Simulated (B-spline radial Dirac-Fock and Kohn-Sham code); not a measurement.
Z = 105 (dubnium), transition energy 393 keV. These are calculated numbers from a B-spline atomic structure program; the model is a Dirac-Hartree-Slater potential of the neutral atom with a Latter tail (no hole, which puts coefficients of high multipoles low close above an edge), finite nucleus with surface currents. Subshells that would emit electrons below 1 keV are left out.

Question: A pure transition shows α(K) = 0.332, L1/L2 = 0.193 and L1/L3 = 1.49. What is its multipolarity?
A. M4
B. E2
C. E1
D. E3
E. M1
F. M2
G. E4
H. M3

Answer: G. For comparison, α(K), L1/L2, L1/L3 are E1 0.0244, 2.71, 6.63; E2 0.0658, 0.358, 1.63; E3 0.157, 0.235, 1.58; M1 1.19, 5.62, 384; M2 2.47, 5.07, 17.1; M3 4.07, 3.87, 3.42; M4 6.73, 3.11, 1.41.
